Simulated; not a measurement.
Someone proposes this structure and relaxes it. Si(CH3)(OH)3, start shape: tetrahedral.

```xyz
11

Si    -0.1189     0.0000    -0.3834
C     -0.1189     0.0000     1.5827
H     -1.1464     0.0000     1.9465
H      0.3948    -0.8898     1.9465
H      0.3948     0.8898     1.9465
O      1.6356     0.0000    -1.0037
H      2.3151     0.0000    -0.3115
O     -0.9962     1.5194    -1.0037
H     -0.6819     1.8542    -1.8581
O     -0.9962    -1.5194    -1.0037
H     -0.6819    -1.8542    -1.8581
```
Charge 0, spin multiplicity 1.

Method: PBE0/def2-TZVP, restricted.

After 10 energy evaluations the energy has fallen by 43.0 kcal/mol and the intended bonds are there, in a shape that is tetrahedral. The end point (Cs): saddle of order 2, 249i, 124i cm⁻¹. The lowest imaginary mode moves mainly H7. The symmetry of the start probably held the run here.
Followed downhill from there, the structure relaxes by a further 1.75 kcal/mol and now the bonds are those of the previous point, in a shape that is tetrahedral (now against before: another conformation, C–Si–O–H torsions 59/108/167° against 0/151°). The end point (C1): minimum.

Final geometry:
Bonds (Å): Si1–C2 1.848, Si1–O6 1.648, Si1–O8 1.638, Si1–O10 1.639, C2–H3 1.092, C2–H4 1.092, C2–H5 1.093, O6–H7 0.958, O8–H9 0.959, O10–H11 0.958; angles (°): C2–Si1–O6 112.5, C2–Si1–O8 105.6, C2–Si1–O10 113.0, O6–Si1–O8 112.7, O6–Si1–O10 103.8, O8–Si1–O10 109.3, Si1–C2–H3 110.3, Si1–C2–H4 110.9, Si1–C2–H5 111.2, H3–C2–H4 108.3, H3–C2–H5 107.7, H4–C2–H5 108.3, Si1–O6–H7 117.8, Si1–O8–H9 116.8, Si1–O10–H11 115.9.

Bonds are judged by distance (1.2 times the sum of covalent radii, 1.32 for bridging hydrogen, 1.5 where pieces are held stiffly; atoms across a flat four-ring of two O, N, S or halogen bridges, and doubly bridged s-block atoms, are not joined).
